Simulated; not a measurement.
`[CH3][GeH2][SiH2]N` + HCl → `[CH3][GeH2][SiH2]Cl` + NH₃  (ligand exchange at the Si–N bond)

Program: an electronic-structure code. Geometries: PBE0-D4/def2-TZVP. ΔE: electronic, gas phase. CCSD(T)/CBS is the MP2 limit (def2-TZVPP, def2-QZVPP) plus CCSD(T) − MP2 in def2-TZVPP, frozen cores. This one scheme is used for every species. DFT in def2-TZVPP. B3LYP here is the variant with VWN-RPA as its local correlation; programs differ in this. For Ge outer-core shells are correlated without core-valence functions, which leaves a few kJ/mol of doubt a bond. Scalar relativity is left out up to krypton. One conformer a species, not always the lowest.

```tsv
level	ΔE (kcal/mol)	difference from CCSD(T)/CBS
PBE-D4	-14.2	-0.3
r2SCAN-D4	-14.1	-0.2
PBE0-D4	-14.4	-0.5
B3LYP-D4	-13.6	0.3
ωB97X-V	-13.9	0.0
ωB97M-V	-13.9	0.0
B2PLYP	-13.6	0.3
PBE	-14.1	-0.2
r2SCAN	-14.1	-0.2
PBE0	-14.3	-0.4
B3LYP	-13.4	0.5
HF/def2-TZVPP	-14.0	-0.1
MP2/def2-TZVPP	-13.9	0.0
SCS-MP2/def2-TZVPP	-13.4	0.5
CCSD/def2-TZVPP	-13.0	0.9
CCSD(T)/def2-TZVPP	-13.1	0.8
HF/def2-QZVPP	-14.0	-0.1
MP2/def2-QZVPP	-14.3	-0.4
SCS-MP2/def2-QZVPP	-13.9	0.0
HF/CBS(def2)	-14.0	-0.1
MP2/CBS(def2)	-14.7	-0.8
CCSD/CBS(def2)	-13.8	0.1
CCSD(T)/CBS	-13.9	0
```

Largest T1 diagnostic among the species: 0.011.

CCSD(T)/CBS has its own doubt, a few kJ/mol and more with outer-core shells, so smaller differences from it don't rank the levels.

Wall times of runs on species here (2 to 13 atoms): B97M-V/def2-TZVPP single point (3 runs), 0.7 to 9 s each; CCSD(T)/def2-TZVPP single point (4 runs), 0.25 s to 3.8 min each. They ran on 2 to 4 threads of various AMD EPYC, Arm Neoverse and Intel Xeon processors (where recorded). Some hosts were shared, and the program was a development build.
